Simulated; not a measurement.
Cl6W, triplet, at a GFN2-xTB geometry (such geometries of metal compounds can be far from the true shape) (the multiplicity is a formal guess) (core potentials on W). Base run: PBE/def2-SVP.

Here is a job for the program.
Input:
```yaml
crystal:
  periodic: [false, false, false]
  atoms:
    - {symbol: W, position_ang: [0.00000000, 0.00000000, 0.00000000]}
    - {symbol: Cl, position_ang: [2.10254956, 0.93336534, -0.68471804]}
    - {symbol: Cl, position_ang: [0.64289611, 0.11169313, 2.12638097]}
    - {symbol: Cl, position_ang: [-0.64289611, -0.11169313, -2.12638097]}
    - {symbol: Cl, position_ang: [-2.10254956, -0.93336534, 0.68471804]}
    - {symbol: Cl, position_ang: [-0.85580350, 2.23794308, 0.14119289]}
    - {symbol: Cl, position_ang: [0.85580350, -2.23794308, -0.14119289]}
basis:
  gaussian:
    orbitals: def2-SVP
hamiltonian:
  xc: pbe
magnetization: {spin_polarized: true, initial_magnetization: 2}
```

The base run was repeated with changes; each row names its change, and settings that it needs were set with it.

| change | ΔE vs base (eV) | <S^2> |
|---|---|---|
| base | 0.00 | 2.005 |
| charge = 1; multiplicity = 2 | 8.54 | 0.756 |
| charge = 1; multiplicity = 4 | 10.30 | 3.755 |
| charge = -1; multiplicity = 2 | -5.05 | 0.755 |
| reference = restricted open-shell | 0.03 | 2.000 |
| charge = 2; multiplicity = 3 | 23.85 | 2.014 |
| charge = 0; multiplicity = 5 | 2.50 | 6.007 |

All states are at the same geometry, so the differences are vertical. Another spin state of an ion may lie lower. Anions depend strongly on diffuse functions, and one that lies above the neutral species isn't bound at this level. A row whose <S^2> is well above S(S+1) is a mixture of spin states.
